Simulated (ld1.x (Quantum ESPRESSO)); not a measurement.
## Logarithmic derivatives: boron, PAW

| Property | Result |
| --- | --- |
| Element | boron (B) |
| Generator | ld1.x (Quantum ESPRESSO) 7.5 |
| Type | PAW |
| Functional | PBE |
| Relativity | scalar-relativistic |
| Frozen core | [He] |
| Valence charge | 3 |
| Reference configuration | 2s2 2p1 |
| Partial waves | 2s (bound): rcut 0.90, rcutus 1.25 bohr; 2s channel at 1.85 Ry: rcut 0.90, rcutus 1.25 bohr; 2p (bound): rcut 1.80, rcutus 2.25 bohr; 2p channel at 2.15 Ry: rcut 1.80, rcutus 2.25 bohr |
| Local potential | all-electron potential smoothed inside 1.30 bohr (lloc = -1) |
| Core correction | a·sin(br)/r model core, default radius (ld1.x builds one for every PAW set, though the input has nlcc=.false.) |
| Augmentation charge | BESSEL, radius 0.90 bohr |

The phase is arctan(r·u′/u) with u = r·R(r), unwrapped; energies in Ry, scanned from -3 to 5 Ry. A pole is an energy at which the radial function vanishes at the test radius. The pseudo phase is shifted by a multiple of π to meet the all-electron one at the reference energy, and phase errors are pseudo minus all-electron; the curves can meet again beyond the range given. Levels narrower than the energy grid can be missing from the lists of poles.

| channel | radius (bohr) | reference energy (Ry) | poles, all-electron | poles, pseudo | unbroken range about the reference energy with phases within 0.05 rad | phase error 1 Ry above the reference energy (rad) |
| --- | --- | --- | --- | --- | --- | --- |
| s | 2.45 | -0.69 | 0.11 | 0.11 | the whole range | +0.000 |
| p | 2.45 | -0.27 | 0.51 | 0.48, 4.07 | below 2.6 | -0.011 |

Phases in the p channel:

| E (Ry) | all-electron | pseudo |
| --- | --- | --- |
| -3.00 | 1.317 | 1.307 |
| -2.76 | 1.304 | 1.294 |
| -2.52 | 1.289 | 1.278 |
| -2.28 | 1.270 | 1.259 |
| -2.04 | 1.247 | 1.235 |
| -1.80 | 1.217 | 1.205 |
| -1.56 | 1.178 | 1.165 |
| -1.32 | 1.122 | 1.108 |
| -1.08 | 1.034 | 1.020 |
| -0.84 | 0.877 | 0.862 |
| -0.60 | 0.532 | 0.520 |
| -0.36 | -0.260 | -0.262 |
| -0.12 | -1.021 | -1.024 |
| 0.12 | -1.350 | -1.357 |
| 0.36 | -1.507 | -1.516 |
| 0.60 | -1.604 | -1.614 |
| 0.84 | -1.675 | -1.686 |
| 1.08 | -1.736 | -1.747 |
| 1.32 | -1.797 | -1.806 |
| 1.56 | -1.865 | -1.872 |
| 1.80 | -1.949 | -1.953 |
| 2.04 | -2.067 | -2.067 |
| 2.28 | -2.251 | -2.253 |
| 2.52 | -2.570 | -2.604 |
| 2.76 | -3.098 | -3.259 |
| 3.00 | -3.671 | -3.922 |
| 3.24 | -4.044 | -4.284 |
| 3.48 | -4.253 | -4.474 |
| 3.72 | -4.379 | -4.593 |
| 3.96 | -4.462 | -4.678 |
| 4.20 | -4.521 | -4.749 |
| 4.44 | -4.565 | -4.813 |
| 4.68 | -4.600 | -4.878 |
| 4.92 | -4.629 | -4.949 |

The calculation behind this took 0.65 s of wall time on one thread (processor not recorded).
